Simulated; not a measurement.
Consider the cleavage of the Al–Si bond: `C[SiH2][Al]([CH3])[Cl]` + `O=C/C=C\O` → `[CH3][Al-]1([Cl])[O]C=CC=[O+]1` + `C[SiH3]`.

Isolated molecules relaxed with PBE0-D4/def2-TZVP; ΔE leaves out vibrations. CCSD(T)/CBS is the MP2 limit (def2-TZVPP, def2-QZVPP) plus CCSD(T) − MP2 in def2-TZVPP, frozen cores. This one scheme is used for every species. DFT in def2-TZVPP. Each species was taken in one conformer, which may not be the lowest.

| species | ωB97M-V energy (Eh) |
| --- | --- |
| `C[SiH2][Al]([CH3])[Cl]` | -1073.17770 |
| `O=C/C=C\O` | -267.17262 |
| `[CH3][Al-]1([Cl])[O]C=CC=[O+]1` | -1009.28666 |
| `C[SiH3]` | -331.16718 |

(1) Work out ΔE.

Largest T1 diagnostic among the species: 0.018.

Answers

(1) ΔE = (-1009.28666) + (-331.16718) − (-1073.17770) − (-267.17262) = -0.10352 Eh = -271.8 kJ/mol. CCSD(T)/CBS gives -266.2 kJ/mol.

In def2-TZVPP, CCSD(T) changes the Hartree–Fock value by +38.4 kJ/mol (the triples alone add +5.5 kJ/mol) and MP2 changes it by +32.6 kJ/mol. The D4 term adds −9.8 kJ/mol with B3LYP and −5.3 kJ/mol with PBE0; it sums over pairs of atoms, weighted by their polarisabilities, and B3LYP, whose exchange is more repulsive, gets the larger term. From PBE to PBE0 (25 % exact exchange), in def2-TZVPP and without D4, ΔE moves by −19.1 kJ/mol.

B3LYP here is the variant with VWN-RPA as its local correlation; programs differ in this.

Wall-clock times of runs on species here: PBE0-D4/def2-TZVP vibrational analysis (3 runs), 18 s to 2 min each. They ran on 2 to 4 threads of AMD EPYC 7R13 or Arm Neoverse V2 (where recorded), plus one NVIDIA H100 GPU for one of the runs. Some shared hosts and GPUs; development build.
